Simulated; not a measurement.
# An elementary step

Start structure (Si$_{4}$H$_{13}$ClO$_{2}$, closed shell), relaxed at PBE0-D4/def2-TZVP:

Si1  (-0.577, -0.314, -0.035)
Si2  (0.783, -0.983, 1.760)
Si3  (-2.825, -0.460, 0.622)
Si4  (-0.202, -1.733, -1.857)
O5  (-0.196, 1.239, -0.563)
H6  (2.128, 2.571, 0.402)
Cl7  (1.544, 2.986, 1.530)
H8  (1.518, 1.569, -1.191)
O9  (2.433, 1.879, -1.051)
H10  (2.222, -0.816, 1.426)
H11  (0.469, -0.215, 2.993)
H12  (0.505, -2.425, 2.012)
H13  (-3.113, 0.511, 1.713)
H14  (-3.084, -1.836, 1.126)
H15  (-3.742, -0.183, -0.516)
H16  (-0.505, -3.127, -1.433)
H17  (1.217, -1.659, -2.302)
H18  (-1.081, -1.377, -3.004)
H19  (-0.137, 1.899, 0.143)
H20  (2.641, 2.474, -1.776)
(Å)

The step: Si₄H₁₀O ([OH][Si]([SiH3])([SiH3])[SiH3]) + HCl + H₂O → Si₃H₈O ([OH][SiH]([SiH3])[SiH3]) + SiH₄O ([OH][SiH3]) + HCl; bonds formed: Si1–H8, Si2–O9; bonds broken: Si1–Si2, H8–O9. Computed with an electronic-structure code (basis: def2-TZVPP and def2-QZVPP); correlated methods freeze the cores. Extrapolation: Hartree–Fock as exp(−7.88 √X), correlation as X^−2.97. Energies below are by CCSD(T) at an estimated basis limit (MP2 extrapolated from triple and quadruple zeta, plus CCSD(T) − MP2 in triple zeta).

Q: What are the electronic barrier and the energy of the step, from the start structure to the end structure? (An estimate is asked for; the value comes from the calculation.)

A: By the calculation: Barrier 39.07 kcal/mol; step energy -15.72 kcal/mol (downhill); reverse barrier, their difference, 54.79 kcal/mol. Barrier and step energy count from the start structure, the reverse barrier from the end structure.

The saddle point: One imaginary mode of 1002i cm⁻¹.
| pair | start (Å) | saddle (Å) | end (Å) |
| --- | --- | --- | --- |
| Si1–H8 | 3.04 | 1.94 | 1.51 |
| Si2–O9 | 4.34 | 2.89 | 1.67 |
| Si1–Si2 | 2.35 | 2.56 | 4.74 |
| H8–O9 | 0.98 | 1.42 | 2.73 |

Zero-point energy (harmonic, PBE0-D4): ZPE is 77.76 kcal/mol at the start and 76.82 kcal/mol at the saddle, so the barrier goes from 39.07 to 38.13 kcal/mol.

T1 diagnostic: at most 0.015.

Labels in which every atom is bracketed show which atoms are joined, not bond orders.

For scale, one of the runs: CCSD(T)/def2-TZVPP, 454 basis functions, launched by `dft run in.yaml --threads 4 --pin off --events-out ev --progress --plain --max-ram 46080MiB --backend cuda --devices 0, --max-vram 37GiB`. Hardware: 4 CPU threads of an AMD EPYC 7R13 and a share of one NVIDIA H100, shared host. Wall time 20 s; peak host memory 1.3 GiB.
